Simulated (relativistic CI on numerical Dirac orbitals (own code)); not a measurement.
## Line list: Electric-dipole lines, Md LXIV

These numbers are calculated, not measured: Dirac-Coulomb-Breit CI, orbitals from a KLI potential per configuration, model QED, unscaled Slater integrals (own radial code, finite nucleus).

Configuration list (outside the closed core [Ar] 3d10): 4s2.4p6.4d2, 4s2.4p6.4d.4f, 4s2.4p5.4d3, 4s2.4p5.4d2.4f, 4s.4p6.4d3, 4s.4p6.4d2.4f, 4s2.4p6.4f.5s, 4s2.4p6.4d.5s, 4s2.4p6.4d.5p, 4s2.4p6.4f2, 4s2.4p5.4f3, 4s.4p6.4f3, 4s2.4p6.4f.5p, 4s2.4p5.4f2.5p, 4s.4p6.4f2.5p. Double excitations out of closed p, d and f shells are left out; levels of such configurations are missing from the list, as are those of other unlisted configurations, and high levels can miss mixing partners.

```csv
λ vac (nm),Lower,Upper,A (s⁻¹),log gf,S velocity/length
1.5862,4s2.4p6.4d2 3F_2 [1],4s2.4p5.4d3 3F°_2 [195],1.38e+13,0.41,0.89
2.7835,4s2.4p6.4d2 3F_2 [1],4s2.4p6.4d.4f 3G°_3 [42],6.85e+12,0.75,0.89
2.8312,4s2.4p6.4d2 3F_3 [3],4s2.4p6.4d.4f 3F°_3 [82],3.08e+12,0.41,0.85
2.8363,4s2.4p6.4d2 3F_3 [3],4s2.4p6.4d.4f 3G°_4 [81],3.02e+12,0.52,0.90
2.8410,4s2.4p6.4d2 3P_0 [2],4s2.4p6.4d.4f 3D°_1 [44],4.99e+12,0.26,0.88
2.8471,4s2.4p6.4d2 3P_2 [4],4s2.4p6.4d.4f 3D°_2 [84],3.09e+12,0.27,0.87
2.8503,4s2.4p6.4d2 3P_1 [5],4s2.4p6.4d.4f 3P°_1 [85],4.04e+12,0.17,0.87
2.8720,4s2.4p6.4d2 3P_2 [4],4s2.4p6.4d.4f 3F°_3 [82],2.68e+12,0.37,0.87
2.8951,4s2.4p6.4d2 1G_4 [6],4s2.4p6.4d.4f 3G°_4 [81],2.58e+12,0.47,0.81
2.8968,4s2.4p6.4d2 1G_4 [6],4s2.4p6.4d.4f 1H°_5 [80],3.90e+12,0.73,0.93
2.9162,4s2.4p6.4d2 3F_2 [1],4s2.4p6.4d.4f 3F°_2 [37],3.98e+12,0.40,0.86
2.9330,4s2.4p5.4d3 5D°_1 [11],4s2.4p5.4d2.4f 3D_2 [121],2.51e+12,0.21,0.91
2.9375,4s2.4p5.4d3 3F°_3 [13],4s2.4p5.4d2.4f 3F_3 [123],2.15e+12,0.29,0.86
2.9419,4s2.4p5.4d3 3F°_3 [13],4s2.4p5.4d2.4f 3G_4 [122],2.47e+12,0.46,0.97
2.9438,4s2.4p5.4d3 3D°_2 [10],4s2.4p5.4d2.4f 3F_3 [117],2.32e+12,0.32,0.96
2.9511,4s2.4p5.4d3 3G°_5 [19],4s2.4p5.4d2.4f 3I_6 [197],1.70e+12,0.46,0.92
3.0525,4s2.4p6.4d2 3F_4 [7],4s2.4p5.4d3 3D°_3 [100],3.18e+12,0.49,0.82
3.0632,4s2.4p6.4d2 3F_3 [3],4s2.4p5.4d3 3D°_2 [75],2.39e+12,0.23,0.82
3.0666,4s2.4p6.4d2 1G_4 [6],4s2.4p5.4d3 1F°_3 [77],3.43e+12,0.53,0.85
3.0921,4s2.4p6.4d2 3P_2 [4],4s2.4p5.4d3 3S°_1 [76],2.55e+12,0.04,0.76
3.0957,4s2.4p6.4d2 3F_4 [7],4s2.4p5.4d3 3F°_4 [98],4.04e+12,0.72,0.78
3.0996,4s2.4p6.4d2 3F_3 [3],4s2.4p5.4d3 3F°_4 [74],6.08e+11,-0.10,0.93
3.1185,4s2.4p6.4d2 3F_2 [1],4s2.4p5.4d3 3D°_1 [35],2.84e+12,0.09,0.78
3.1699,4s2.4p6.4d2 1G_4 [6],4s2.4p5.4d3 3F°_4 [74],1.88e+12,0.41,0.71
3.1707,4s2.4p6.4d2 3F_3 [3],4s2.4p5.4d3 3F°_3 [68],1.23e+12,0.11,0.74
3.1741,4s2.4p6.4d2 1D_2 [8],4s2.4p5.4d3 3D°_3 [97],1.48e+12,0.19,0.85
3.1774,4s2.4p6.4d2 1D_2 [8],4s2.4p5.4d3 3P°_2 [96],2.88e+12,0.34,0.86
3.1901,4s2.4p6.4d2 3P_1 [5],4s2.4p5.4d3 3D°_2 [73],1.34e+12,0.01,0.77
3.2797,4s2.4p6.4d2 3F_4 [7],4s2.4p5.4d3 3G°_5 [95],2.22e+12,0.60,0.90
3.2978,4s2.4p6.4d2 3F_3 [3],4s2.4p5.4d3 3G°_4 [61],6.75e+11,0.00,0.75
```

Terms are leading LS components. Brackets give the number of a level in order of energy, since labels repeat. The list gives strong lines, with weight on those to low levels, among the lowest 200 of 1718 levels, so that lines to higher ones, which can be the strongest, are missing. Levels whose partners in the same complex of configurations lie outside the list can be far off, and so can their lines. Rates are taken at the computed energies, electric ones in the length gauge. A velocity-to-length ratio far from 1 marks an uncertain rate.

At this charge energies of transitions that change n are usually good to better than 1 %, and those within a shell (Δn = 0) to a few per cent.

LS names give the leading component of a level, which can be under half, so a name can repeat, a term be missing and a line seem to break the LS rules.

Run time: the run behind this took 2 s of wall time on one thread of AMD EPYC 7R43 (Zen 3). The host was shared with other jobs.
